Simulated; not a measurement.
The technetium ion Tc+, 42 electrons, occupied as [Kr] 4d5 5s1.

All-electron calculation, Dirac Kohn-Sham, XLYP, spin-unpolarised, spherical densities, point nucleus; open shells fill j = l - 1/2 first. Program: a radial shooting solver on a logarithmic mesh with Libxc functionals.

Energy parts (eV):
part                       energy
total                 -116654.998
kinetic                121185.884
electron-nucleus      -281557.270
Hartree                 47234.547
exchange-correlation    -3518.160

Orbitals (lengths in bohr, moments of r in powers of bohr):
orbital  occ.  eigenvalue (eV)     <r^2>      <r^4>  small-component weight
1s1/2       2        -20871.78  0.001586  6.516e-06                2.46e-02
2s1/2       2        -2983.407   0.02631   0.001195                5.07e-03
2p1/2       2        -2751.863   0.01982  0.0007905                5.08e-03
2p3/2       4        -2633.518   0.02118  0.0008900                4.91e-03
3s1/2       2        -525.4840    0.1976    0.06043                1.37e-03
3p1/2       2        -436.5259    0.1950    0.06197                1.31e-03
3p3/2       4        -416.7397    0.2050    0.06835                1.27e-03
3d3/2       4        -259.3090    0.1893    0.06903                1.15e-03
3d5/2       6        -255.5055    0.1925    0.07125                1.14e-03
4s1/2       2         -80.6922     1.267      2.430                3.21e-04
4p1/2       2         -54.6934     1.520      3.673                2.72e-04
4p3/2       4         -51.7295     1.602      4.086                2.60e-04
4d3/2       4         -14.0843     3.380      23.02                1.40e-04
4d5/2       1         -13.7899     3.461      24.18                1.37e-04
5s1/2       1         -11.4325     10.54      172.2                4.32e-05
5p1/2       0          -7.1047     16.57      434.2                2.72e-05
5p3/2       0          -6.8825     17.38      475.6                2.60e-05

The highest occupied level is 5s1/2 at -11.432 eV. Summed over all electrons, <r^2> = 43.20 bohr^2, which gives a Langevin (diamagnetic) susceptibility term of -34.2 x 10^-6 cm^3/mol. For comparison, the ionisation energy in NIST's Atomic Spectra Database is 15.260 eV (semi-empirical). In exact Kohn-Sham theory the highest level is minus the ionisation energy, but local and semilocal functionals leave it too shallow, through self-interaction and a potential that decays too fast; potentials with the right tail come closer.

Beside tabulated values, note that spin-unpolarised runs miss the spin-polarisation part of the exchange energy of open shells.

Cost: the run behind this needed 0.15 s (wall time) on one thread of Arm Neoverse V2. The host was shared with other jobs.
